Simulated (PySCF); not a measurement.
C$_{2}$H$_{5}$Si, charge +1, singlet, geometry from GFN2-xTB (a state made from the parent by changing its charge). Base run: TPSS/def2-SV(P) (PySCF).

PySCF was given this input:
```python
from pyscf import gto, scf, dft

mol = gto.Mole()
mol.atom = '''
    C     1.816822   -0.104545    0.186983
    Si    0.091573   -0.007406    0.005648
    C    -1.753344    0.104921   -0.174458
    H     2.280771   -0.815577    0.859735
    H     2.487080    0.528663   -0.381611
    H    -2.068996    1.144294   -0.331532
    H    -2.104981   -0.490092   -1.028139
    H    -2.256761   -0.265857    0.727326
'''
mol.basis = 'def2-sv(p)'
mol.charge = 1
mol.spin = 0
mol.verbose = 4
mol.build()

mf = dft.RKS(mol)
mf.xc = 'tpss'
mf.kernel()
mf.analyze()
```

Each row names what was changed in the base input (with any setting that the change needs).

```tsv
change	ΔE vs base (mEh)	fitting functions
base	0.000	-
auxbasis = even-tempered beta=3.0	-1.266	291
auxbasis = def2-svp-ri	-446.4	228
auxbasis = cc-pvtz-jkfit	-0.053	429
auxbasis = cc-pvdz-jkfit	-0.081	367
auxbasis = even-tempered beta=2.0	-0.231	442
auxbasis = cc-pvqz-jkfit	-0.035	615
auxbasis = def2-universal-jfit	___	___
auxbasis = autoaux	___	___
auxbasis = def2-tzvp-ri	___	___
```

**Question.** What belongs in the gaps?

**Answer.** 
- auxbasis = def2-universal-jfit, ΔE vs base (mEh): -0.178
- auxbasis = def2-universal-jfit, fitting functions: 204
- auxbasis = autoaux, ΔE vs base (mEh): -0.511
- auxbasis = autoaux, fitting functions: 423
- auxbasis = def2-tzvp-ri, ΔE vs base (mEh): -18.548
- auxbasis = def2-tzvp-ri, fitting functions: 340

A fitting set is made for a task (jfit for Coulomb, jkfit for Coulomb and exchange, ri for correlation) and for a family of orbital bases.
